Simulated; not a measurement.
Values are calculated unless marked as measured or tabulated.
Species: the technetium ion Tc4+. Configuration: [Kr] 4d3. Level of theory: Dirac Kohn-Sham, PBEsol, spin-unpolarised, spherical densities, finite nucleus; open shells are shared between the two j in proportion to 2j + 1; Fermi nuclear charge, rms radius 4.4112 fm (a radial shooting solver on a logarithmic mesh with Libxc functionals).

X-ray form factor f0, the Fourier transform of the density (f0(0) = 39):

sin(theta)/lambda (1/angstrom)  f0 (electrons)
0.05                                    38.595
0.1                                     37.444
0.15                                    35.715
0.2                                     33.630
0.25                                    31.407
0.3                                     29.220
0.4                                     25.352
0.5                                     22.337
0.6                                     20.015
0.8                                     16.446
1                                       13.450
1.25                                    10.356
1.5                                      8.173
2                                        5.959

The calculation behind this needed 0.1 s on one thread (processor not recorded).
